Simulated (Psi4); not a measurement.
Psi4 was given this input:
```
memory 2 GB

molecule mol {
0 2
B    -0.010656    0.711357   -0.062668
Cl    1.485705   -0.084460   -0.014395
Cl   -1.482571   -0.124763    0.032827
}

set {
  basis 6-31g*
  reference uhf
}

energy('lccd')
print_variables()
```

### Question
Estimate the nuclear repulsion energy that LCCD/6-31G* (Psi4) returns for this input.

### Answer
104.5689 Eh

### Question
What is the computed MP2 correlation energy (LCCD/6-31G*)?

### Answer
-0.3427 Eh

### Question
Estimate the SCF-reference <S^2> that LCCD/6-31G* returns for this input.

### Answer
0.754

### Question
What is the computed number of basis functions (LCCD/6-31G*)?

### Answer
53

### Question
What is the computed total energy (LCCD/6-31G*)?

### Answer
-944.0394 Eh

These values belong to the state on which the SCF converged, which isn't shown to be the lowest.
